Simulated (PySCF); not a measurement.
Compound: C7H7O2 (doublet state).
Atom-mapped SMILES: `[CH2:1][C:2]1=[C:3]([CH:4]=[CH2:5])[C@H:6]1[O:7][CH:8]=[O:9]` (hydrogens: H10, H11 on C1; H12 on C4; H13, H14 on C5; H15 on C6; H16 on C8)

Structure used (GFN2-xTB), in Å, numbered top down from 1:
```
atom  x, y, z in Å
C1     0.4907    2.5644    0.7772
C2     0.1867    1.2876    0.5471
C3    -0.7223    0.2587    0.3683
C4    -2.0194   -0.2097    0.2340
C5    -2.3195   -1.4911   -0.0884
C6     0.7143   -0.0741    0.2448
O7     1.2317   -0.3193   -1.0688
C8     2.2670   -1.1215   -1.1806
O9     2.8440   -1.6957   -0.3029
H10   -0.2771    3.2888    0.9891
H11    1.5107    2.9075    0.7638
H12   -2.8149    0.5051    0.4080
H13   -1.5422   -2.2155   -0.2605
H14   -3.3370   -1.8231   -0.1865
H15    1.2434   -0.6583    0.9933
H16    2.5364   -1.1948   -2.2494
```

The hyperfine couplings belong to this conformer and change with its torsions.

The calculation used UKS B3LYP, pcH-1 on C H O, non-relativistic, mean-field spin-orbit, GIAO (PySCF). Isolated species at its GFN2-xTB geometry (one conformer only). A GFN2-xTB geometry isn't a minimum of the functional, and hyperfine couplings can be far from their values at a DFT geometry. No stability test was run, so a lower SCF solution isn't excluded. ⟨S²⟩ is 0.790 where a pure state has 0.75.

Question: Break the g tensor into its mass correction, gauge correction and orbital-Zeeman/spin–orbit terms.

Answer: 
```
                    Δg (ppm)     1     2     3
relativistic mass correction  -145  -145  -145
            gauge correction     3    32    36
   orbital Zeeman/spin–orbit    -2   556   663
                       total  -144   443   554
```

So g = 2.00218, 2.00276, 2.00287 and g_iso = 2.00260; the tensor is rhombic: the two nearest values differ by 16 % of g3 − g1. Axes: g2 points within 4° of the C1–H10 bond and g3 points within 7° of the C2–C3 bond.

Question: At 9.325 GHz, how far is the centre of the isotropic spectrum from where a free electron (g = 2.002319) resonates?

Answer: B = hν/(g μB) with μB/h = 13.99624 MHz/mT gives 332.74 mT for the free electron and 332.69 mT at g_iso, 0.05 mT lower.

Question: Average each term over the three axes. Which is largest in size?

Answer: The orbital-Zeeman/spin–orbit term 406, the mass correction -145 and the gauge correction 24 ppm, for a total of 284 ppm. The orbital-Zeeman/spin–orbit term is the largest in size. The mass correction is the same along every axis, so the anisotropy comes from the other two: their spans along these axes are 33 (gauge) and 665 ppm (orbital Zeeman/spin–orbit).

Question: What effective moment and Curie constant follow for a powder?

Answer: With the mean of g² = 4.0104 and S(S+1) = 0.75: μ_eff = √(⟨g²⟩S(S+1)) = 1.734 μB and χT = 0.12505·⟨g²⟩·S(S+1) = 0.376 cm³ K/mol (cgs; spin-Hamiltonian part alone).

Question: In a frozen sample, at which fields do the three g values resonate at 9.5, 34, 94 and 263 GHz (hyperfine left aside), and which band first spreads them over more than twice a line width of 0.5 mT?

Answer: 
```
band    GHz  B(g3) mT  B(g2) mT  B(g1) mT  spread mT
   X    9.5    338.89    338.91    339.01       0.12
   Q   34.0   1212.87   1212.94   1213.29       0.42
   W   94.0   3353.23   3353.41   3354.39       1.17
   J  263.0   9381.90   9382.42   9385.17       3.27
```

The spread grows in proportion to the frequency. W band is the first where it exceeds 1.0 mT.

The largest Mulliken spin populations are on C1 (+0.51), C3 (+0.49), C5 (+0.48) and C4 (-0.21). Three atoms exceed +0.15. The angles at C1 add up to 360.0°, so it is planar.

The HOMO–LUMO gaps are 4.79 eV among the α and 4.35 eV among the β orbitals.

Cost: the PySCF run behind this (16 atoms in its input) took 88 s of wall time on one thread of Arm Neoverse V1, with a peak memory of 1.1 GiB. The host was shared with other jobs.
